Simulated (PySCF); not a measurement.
## Heavy-atom effects in SMILES C=C(Br)N(C)C, C$_{4}$H$_{8}$BrN

Mapped SMILES: `[CH2:1]=[C:2]([Br:3])[N:4]([CH3:5])[CH3:6]` (H(Xn): hydrogen on atom n). Ha(C1) is cis to Br3; Hb(C1) is trans to Br3.

[PySCF integrals, density fitting: GIAO shieldings; PBE0/pcJ-1 (dyall-v2z on Br), isolated molecule, finite nuclei, structure from PBE0-D3(BJ)/def2-SVP]

Equivalent atoms are averaged.

Isotropic shieldings, non-relativistic:
| atoms | σ (ppm) |
| --- | --- |
| Br3 | 2020 |
| N4 | 180.8 |
| C1 | 86.2 |
| C2 | 25.4 |
| C5/C6 | 143.1 |
| Hb(C1) | 27.18 |
| Ha(C1) | 26.86 |
| H(C5)/H(C6) | 28.73 |

Q: Give the shieldings of the two-component calculation and the changes.

A: 
```
      atoms  place against the nearest atom past Zn  scalar change  spin change  σ, full (ppm)
        Br3                                  itself            -18         +322           2324
         N4                            2 bonds away           -0.3         +2.4          182.9
         C1                            2 bonds away           +0.6         +0.1           86.9
         C2                                  bonded           -1.6        +15.7           39.6
      C5/C6                            3 bonds away           -0.1         +1.3          144.3
     Hb(C1)                            3 bonds away           0.00        -0.31          26.87
     Ha(C1)                            3 bonds away          +0.01        -0.18          26.68
H(C5)/H(C6)                            4 bonds away          -0.01         0.00          28.72
```

Scalar change: spin-free X2C less non-relativistic. Spin change: spin–orbit X2C less spin-free X2C; at a heavy nucleus it also holds the spin-dependent field terms, which shield all compounds of the element alike (a few ppm at F already). Among H and C the largest spin change is at C2 (bonded): shielded by 15.7 ppm, so its chemical shift falls against a spin-free estimate.

Q: How much does spin–orbit coupling lower the total energy, and what happens to the HOMO–LUMO gap?

A: With screened-nuclear spin–orbit coupling the energy falls by 2.1 eV, nearly all of it in the cores of the heavy atoms; the gap stays at 6.30 eV.

Cost: 3 timed runs behind this (PBE0/pcJ-1 Br:dyall-v2z NMR shielding; inputs of 14 atoms) needed 47 s to 2.5 min of wall time each, on one thread of Intel Xeon 6975P-C. The hosts were shared with other jobs.
